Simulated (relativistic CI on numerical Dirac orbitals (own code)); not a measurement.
Th31+: sensitivity of the levels to the model

Base calculation: Dirac-Coulomb-Breit CI, separate exchange-only KLI orbitals for each configuration, QED by a radiative potential, unscaled Slater integrals.

Configurations in the expansion (outside the closed core [Ar] 3d10): 4s2.4p6.4d10.4f13, 4s2.4p6.4d10.4f12.5s, 4s2.4p6.4d9.4f14, 4s2.4p6.4d10.4f11.5s2, 4s2.4p6.4d10.4f12.5p, 4s2.4p6.4d10.4f11.5s.5p, 4s2.4p6.4d10.4f11.5p2, 4s2.4p6.4d10.4f12.5d, 4s2.4p6.4d10.4f11.5s.5d, 4s2.4p5.4d10.4f14, 4s2.4p6.4d9.4f12.5s2, 4s2.4p6.4d9.4f13.5s, 4s2.4p6.4d10.4f11.5p.5d, 4s2.4p6.4d10.4f12.5f, 4s2.4p6.4d9.4f12.5s.5p, 4s2.4p6.4d10.4f12.6s, 4s.4p6.4d10.4f14, 4s2.4p6.4d10.4f11.5d2, 4s2.4p6.4d9.4f13.5p, 4s2.4p6.4d8.4f14.5s, 4s2.4p6.4d10.4f12.6p, 4s2.4p6.4d10.4f12.5g, 4s2.4p6.4d9.4f12.5p2, 4s2.4p6.4d10.4f12.6d, 4s2.4p6.4d8.4f14.5p, 4s2.4p5.4d10.4f12.5s2, 4s2.4p6.4d8.4f13.5s2, 4s2.4p6.4d9.4f13.5d, 4s2.4p6.4d10.4f12.7s, 4s2.4p6.4d8.4f14.5d, 4s2.4p5.4d10.4f13.5s, 4s2.4p5.4d9.4f14.5s, 4s2.4p6.4d9.4f13.6s. Levels of other configurations are missing.

Variants: (1) configuration mixing switched off. Shifts of the energy above 4s2.4p6.4d10.4f13 2F°_7/2, in cm⁻¹, for the lowest level and the first level of each name with at least 55 % of one term (blank where a level changes its place among those of its configuration and J or its character, or is not in the variant):

```
                        Level     Base    Δ(1)
    4s2.4p6.4d10.4f13 2F°_7/2        0       0
    4s2.4p6.4d10.4f13 2F°_5/2    79937     -15
 4s2.4p6.4d10.4f12.5s 4H_13/2  1169094   +1520
 4s2.4p6.4d10.4f12.5s 2H_11/2  1181180   +1714
  4s2.4p6.4d10.4f12.5s 4F_9/2  1183442   +3186
  4s2.4p6.4d10.4f12.5s 4H_9/2  1249892   +1891
 4s2.4p6.4d10.4f12.5s 4H_11/2  1250984   +1311
  4s2.4p6.4d10.4f12.5s 4F_7/2  1261227   +3040
  4s2.4p6.4d10.4f12.5s 4F_5/2  1269873   +3215
  4s2.4p6.4d10.4f12.5s 2F_7/2  1271800   +2657
  4s2.4p6.4d10.4f12.5s 4P_1/2  1293049   +7483
  4s2.4p6.4d10.4f12.5s 4P_5/2  1305764   +4412
 4s2.4p6.4d10.4f12.5s 2I_13/2  1321014   +1854
 4s2.4p6.4d10.4f12.5s 2I_11/2  1321477   +2330
  4s2.4p6.4d10.4f12.5s 4P_3/2  1331266   +5512
  4s2.4p6.4d10.4f12.5s 4H_7/2  1334573   +2593
  4s2.4p6.4d10.4f12.5s 2P_1/2  1341134   +5229
  4s2.4p6.4d10.4f12.5s 2S_1/2  1474072  +10233
4s2.4p6.4d10.4f12.5p 4G°_11/2  1696041   +2719
4s2.4p6.4d10.4f12.5p 2K°_13/2  1846779   +1081
4s2.4p6.4d10.4f12.5p 2H°_11/2  1850402   +2667
4s2.4p6.4d10.4f12.5p 4I°_15/2  2229796    +990
```

At this charge energies of transitions that change n are usually good to better than 1 %, and those within a shell (Δn = 0) to a few per cent.

Ionisation energy from the two ground configurations alone: base 1210.4 eV. The NIST ASD value (theoretical) is 1160 eV. The gap of more than 2 % comes from missing correlation, or from a tabulated value that is itself an estimate.

LS names give the leading component of a level, which can be under half, so a name can repeat, a term be missing and a line seem to break the LS rules.

Cost: of two timed runs behind this, the shorter took 12 s of wall time and the longer 13 s, on one thread (processor not recorded).
